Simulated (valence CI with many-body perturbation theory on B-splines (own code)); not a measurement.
Results of a calculation; reference values are marked as such.
# A CI+MBPT run for Og2+

Method: relativistic CI+MBPT: six valence electrons over a frozen Dirac-Fock core [Rn] 5f14 6d10, a basis of 9 s, 9 p, 8 d, 6 f, 3 g, 1 h functions for each j, with the one-electron correlation potential Σ1 (screened to all orders), the two-electron term Σ2, the three-electron term Σ3, Breit, model QED; selected single and double excitations, second order for the rest, scaled by the run's own slope (own B-spline code, finite nucleus).

Command, and the settings that its task file holds:

```sh
python run_cv.py task.json out
```

```
atom Og  Z=118  mass_number=295  rms_radius_fm=6.1352
core [Rn] 5f14 6d10
valence 7s2 7p4
avg = 1
basis = M
breit = 1
cap = 150000
capref = 1200
cscale = 1
de = 0.0
dress = 0
eps = 2e-08
extrap = 1
h = 0.27
hh = 1
l2 = 3
lcore = 6
maxit = 90
n2 = 5
natural = 1
nlev = 26
nno = [5, 5, 5, 4, 2, 1]
nroot = 14
nsp = [4, 4, 3, 2, 1, 0]
pt2 = 1
qed = 1
rpa = 1
s1 = 1
s2 = 1
s3 = 1
screen = 1
tol = 2e-05
whole = 1
```

It took 21 min on 1 thread of Intel(R) Xeon(R) Processor @ 2.30GHz, with other jobs on the host.

Log. The first blocks belong to the next ion, which gives the ionisation energy. Fields: 2J, parity (1 odd), roots, reference size, generating configurations, candidates as configurations/state functions, variational space P, stored matrix elements, Davidson steps; e2 is the range of second-order energies in hartree. The first line gives the box (bohr), its intervals, the orbitals and the steps of their self-consistent field. Window is the range of levels sought, series limit the energy at which the first omitted orbital would enter, core excitation an estimate of the first excitation out of the core, left out the lowest levels not solved, and shifts from estimates the range by which levels moved from their first estimate, all in cm⁻¹.

```
rmax 30.0 intervals 65 orbitals 63 references ['7s2 7p4'] scf 7 t 1.4
2J=3 par=1 roots 2 ref 63 generators 12 cand 29314/223373 P 3162/13418 nnz 2.5e+07 it 6
2J=3 par=1 roots 2 ref 63 generators 48 cand 83544/794226 P 6352/29086 nnz 5.4e+07 it 6
   second order: generators 124 cand 172443/2498837 e2 -0.00071 -0.00048
reference levels 520, estimated 96, window 122808 1/cm; series limit 160304, core excitation 162794
2J=4 par=0 roots 7 ref 92 generators 39 cand 116243/1702685 P 5088/29998 nnz 4.2e+07 it 8
2J=4 par=0 roots 7 ref 92 generators 155 cand 373134/9639726 P 13321/106850 nnz 5.3e+08 it 9
   second order: generators 106 cand 268666/6098928 e2 -0.00217 -0.00089
2J=0 par=0 roots 3 ref 32 generators 15 cand 45843/178745 P 7580/20350 nnz 2.7e+07 it 8
2J=0 par=0 roots 3 ref 32 generators 76 cand 202070/1217125 P 16154/42684 nnz 5.5e+07 it 9
   second order: generators 147 cand 344955/2560615 e2 -0.00072 -0.00069
2J=4 par=1 roots 5 ref 47 generators 27 cand 91104/1299845 P 4547/29996 nnz 4.4e+07 it 6
2J=4 par=1 roots 5 ref 47 generators 112 cand 305452/7654454 P 12181/103405 nnz 5.8e+08 it 9
   second order: generators 138 cand 346803/9225778 e2 -0.00151 -0.00105
2J=2 par=1 roots 4 ref 40 generators 30 cand 96061/961480 P 5530/29999 nnz 5.3e+07 it 8
2J=2 par=1 roots 4 ref 40 generators 98 cand 261371/4036942 P 15106/92772 nnz 3.7e+08 it 9
   second order: generators 118 cand 290727/4951262 e2 -0.00147 -0.00082
2J=6 par=1 roots 3 ref 39 generators 19 cand 72045/1240697 P 3828/29985 nnz 5.8e+07 it 7
2J=6 par=1 roots 3 ref 39 generators 77 cand 228961/6181271 P 9302/88098 nnz 5.1e+08 it 8
   second order: generators 144 cand 351696/12992871 e2 -0.00189 -0.00137
2J=2 par=0 roots 5 ref 69 generators 25 cand 83555/834693 P 5666/29982 nnz 4.7e+07 it 9
2J=2 par=0 roots 5 ref 69 generators 137 cand 345972/6081269 P 15732/97995 nnz 3.9e+08 it 9
   second order: generators 150 cand 358690/6543979 e2 -0.00130 -0.00086
2J=0 par=1 roots 2 ref 15 generators 14 cand 53738/253471 P 5965/17543 nnz 2.4e+07 it 5
2J=0 par=1 roots 2 ref 15 generators 53 cand 166477/1126715 P 11309/35106 nnz 5.2e+07 it 6
   second order: generators 165 cand 389949/3740099 e2 -0.00085 -0.00073
2J=8 par=1 roots 2 ref 25 generators 12 cand 49785/957620 P 3230/29993 nnz 8.7e+07 it 5
2J=8 par=1 roots 2 ref 25 generators 48 cand 170043/6078507 P 6865/68935 nnz 4.3e+08 it 6
   second order: generators 97 cand 279111/11735667 e2 -0.00110 -0.00103
2J=6 par=0 roots 4 ref 70 generators 22 cand 83380/1749748 P 3716/30000 nnz 5.3e+07 it 5
2J=6 par=0 roots 4 ref 70 generators 101 cand 292386/10009422 P 9029/93111 nnz 5.7e+08 it 7
   second order: generators 117 cand 319758/11568535 e2 -0.00194 -0.00134
2J=8 par=0 roots 3 ref 47 generators 14 cand 57215/1085118 P 3557/29997 nnz 6.1e+07 it 8
2J=8 par=0 roots 3 ref 47 generators 66 cand 206439/6217283 P 8211/85658 nnz 5e+08 it 8
   second order: generators 116 cand 316284/12005014 e2 -0.00235 -0.00167
2J=10 par=0 roots 2 ref 20 generators 9 cand 37495/779270 P 3043/29988 nnz 9.7e+07 it 5
2J=10 par=0 roots 2 ref 20 generators 45 cand 156441/6193499 P 6248/64898 nnz 4e+08 it 6
   second order: generators 100 cand 286532/12835680 e2 -0.00126 -0.00109
left out: unestimated 173416, estimated 138736, shifts from estimates -318 to 82
operators 14.9
```

The Davidson iterations converged.

No measured levels were compared; by estimate levels hold to about 250 cm⁻¹ or 0.2 % of their energy and the worst to 1 %, as in measured heavy ions of charge 2 to 7. Among the levels kept, up to 490 cm⁻¹ of a level comes from second order outside the variational space, and about a tenth of that is noise between levels of different J, which matters for small intervals. The start configuration was taken from a lighter ion of the sequence.

| Quantity | Value |
| --- | --- |
| Valence energy | -14.05232 hartree |
| Ionisation energy | 24.446 eV |
| Reference configurations for the orbitals | 7s2 7p4 |
| Radial orbitals | 63 |
| Box radius | 30 bohr |
| Largest variational space | 106850 |
| Lowest levels | (7s^2 7p1/2^2 7p3/2^2) J=2 0.0, (7s^2 7p1/2^2 7p3/2^2) J=0 9900, (7s^2 7p1/2^2 7p3/2 8s) J=2 67800, (7s^2 7p1/2^2 7p3/2 8s) J=1 70691, (7s^2 7p1/2^2 7p3/2 7d3/2) J=2 85720, (7s^2 7p1/2^2 7p3/2 7d3/2) J=3 87933, (7s^2 7p1/2^2 7p3/2 7d3/2) J=0 89071, (7s^2 7p1/2 7p3/2^3) J=1 89085, (7s^2 7p1/2^2 7p3/2 7d3/2) J=1 89187, (7s^2 7p1/2^2 7p3/2 7d5/2) J=4 89997, (7s^2 7p1/2 7p3/2^3) J=2 92924, (7s^2 7p1/2^2 7p3/2 7d5/2) J=2 93056, (7s^2 7p1/2^2 7p3/2 8p1/2) J=1 94103, (7s^2 7p1/2^2 7p3/2 8p1/2) J=2 94727 cm⁻¹ |

Levels are named by their leading jj configuration (3d3/2^4 stands for four electrons in 3d with j = 3/2), which in mixed levels can hold well under half, so a name can repeat and another be missing.
